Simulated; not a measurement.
Reactions of C3H4F4, SMILES `CC(F)C(F)(F)F`.

Calculated with an electronic-structure code (gas phase, PBE0-D4/def2-TZVP geometries, no zero-point term in ΔE). CBS: MP2 limit from def2 TZ/QZ plus the TZ coupled-cluster correction, frozen cores. This one scheme is used for every species. DFT in def2-TZVPP. Triplets are unrestricted, without spin–orbit coupling. One conformer a species, not always the lowest.

```csv
reaction,CCSD(T)/CBS(def2) (kJ/mol)
`CC(F)C(F)(F)F` + H–F → `FC(F)C(F)(F)F` + CH₄,41
`CC(F)C(F)(F)F` → `FCC(F)(F)F` + `[CH2]` (triplet),457
`CC(F)C(F)(F)F` → `CC(F)(F)F` + `[CH]F`,364
`CC(F)C(F)(F)F` + `OBCl` → `FC(F)(F)OBCl` + `CCF`,35
`CC(F)C(F)(F)F` + ethanol → `CCOC(F)(F)F` + `CCF`,?
```

Task: Fill in the missing values. (Estimate.)

Result: Computed: `CC(F)C(F)(F)F` + ethanol → `CCOC(F)(F)F` + `CCF`: -8.4 kJ/mol.

Largest T1 diagnostic: 0.018, for `[CH]F`.

Wall-clock times of runs on species here: PBE0-D4/def2-TZVP vibrational analysis (12 runs), 1.2 s to 3.6 min each. They ran on 2 to 4 threads of AMD EPYC 7R13 or Arm Neoverse V1 (where recorded), plus one NVIDIA H100 GPU for one of the runs. Some shared hosts and GPUs; development build.
